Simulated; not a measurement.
Coulomb parameter of the 5f shell of neutral californium in the model configuration [Rn] 5f8 7s2 7p2, as a second difference U = [E(n + 0.25) + E(n - 0.25) - 2 E(n)] / (0.25)^2 with all orbitals relaxed. "Bare": the charge of the atom changes with n. "Screened": the 7p shell takes up the change at fixed total charge, which measures U(5f,5f) + U(7p,7p) - 2 U(5f,7p). All-electron calculation, scalar-relativistic Kohn-Sham, PBEsol, spin-unpolarised, spherical densities, finite nucleus; Fermi nuclear charge, rms radius 5.84 fm (estimated from 0.836 A^(1/3) + 0.57 fm). Program: a radial shooting solver on a logarithmic mesh with Libxc functionals.

case,configuration,E - E(n) (eV)
start,[Rn] 5f8 7s2 7p2,0.000
bare +0.25,[Rn] 5f8.25 7s2 7p2,-4.220
bare -0.25,[Rn] 5f7.75 7s2 7p2,5.000
screened +0.25,[Rn] 5f8.25 7s2 7p1.75,-3.690
screened -0.25,[Rn] 5f7.75 7s2 7p2.25,4.103

U(bare) = 12.475 eV, U(screened by 7p) = 6.612 eV, against the Slater integral F0(5f,5f) = 22.648 eV with frozen orbitals. The step up makes a negative ion, whose loosely bound charge lowers the bare value.

Timing: 5 timed runs behind this took 0.13 to 0.14 s of wall time each (median 0.14 s), on one thread (processor not recorded).
